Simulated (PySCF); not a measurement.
The vertical singlet excitations below were computed for one of the candidates. Method: PySCF, TDDFT B3LYP/def2-SVPD, vertical, gas phase, core orbitals frozen in the response. Geometries: GFN2-xTB, one conformer each.

```tsv
state	λ (nm)	f
S1	558.4	0.0006
S2	297.4	0.015
S3	258.7	0.0052
S4	241.6	0.017
S5	218.8	0.066
S6	208.7	0.070
S7	206.2	0.0011
S8	201.0	0.0040
```

Orbital energies (eV): HOMO-3 -9.43, HOMO-2 -9.16, HOMO-1 -7.14, HOMO -5.72, LUMO -1.99, LUMO+1 0.03, LUMO+2 0.18.

**Question.** Which candidate is it? All have the formula C3H11NOSi2.
A. `CN[SiH2]C(=O)[SiH2]C`
B. `C([Si@@H](O[SiH3])N)(C)=C`
C. `CO[SiH2]/C=C/[SiH2]N`
D. `C=CC[Si@@H](O)[SiH2]N`
E. `C1C([Si@@H](N)O[SiH3])C1`

**Answer.** A. Its S1, at 2.22 eV, is the lowest among the candidates; the nearest of the others has S1 at 5.13 eV. S1 is HOMO→LUMO (96%). Löwdin shares by element: HOMO oxygen 34%, carbon 19% or more, nitrogen 13%, silicon 10% or more (atoms not listed hold the other 24%); LUMO carbon 39% or more, oxygen 32%, silicon 17%. At the same level the other candidates give, for their lowest levels:
- `CO[SiH2]/C=C/[SiH2]N`: 242 nm (f 0.005); 233 nm (f 0.002); 208 nm (f 0.073); 199 nm (f 0.011); 193 nm (f 0.392); T1 4.07 eV; HOMO -7.21, LUMO -1.23 eV
- `C=CC[Si@@H](O)[SiH2]N`: 242 nm (f 0.011); 226 nm (f 0.027); 214 nm (f 0.002); 204 nm (f 0.002); 196 nm (f 0.043); T1 4.22 eV; HOMO -6.66, LUMO -0.71 eV
- `C=C(C)[Si@H](N)O[SiH3]`: 210 nm (f 0.002); 193 nm (f 0.023); 189 nm (f 0.033); 187 nm (f 0.011); 184 nm (f 0.003); T1 4.36 eV; HOMO -7.22, LUMO -0.33 eV
- `N[Si@@H](O[SiH3])C1CC1`: 198 nm (f 0.020); 188 nm (f 0.011); 177 nm (f 0.006); 174 nm (f 0.002); 170 nm (f 0.002); T1 6.01 eV; HOMO -7.17, LUMO -0.01 eV

Shape of the structure used: `[CH3:1][NH:2][SiH2:3][C:4](=[O:5])[SiH2:6][CH3:7]`: C1–N2–Si3–C4 -60°, N2–Si3–C4–O5 37°, Si3–C4–Si6–C7 -46°.
Triplets come from the Tamm–Dancoff approximation.

Run times: 5 timed runs behind this (TDDFT B3LYP/def2-SVPD; inputs of 18 atoms) took 53 to 99 s of wall time each (median 85 s), on one thread of Arm Neoverse N1 or Intel Xeon Platinum 8259CL. The hosts were shared with other jobs, which can slow a run.
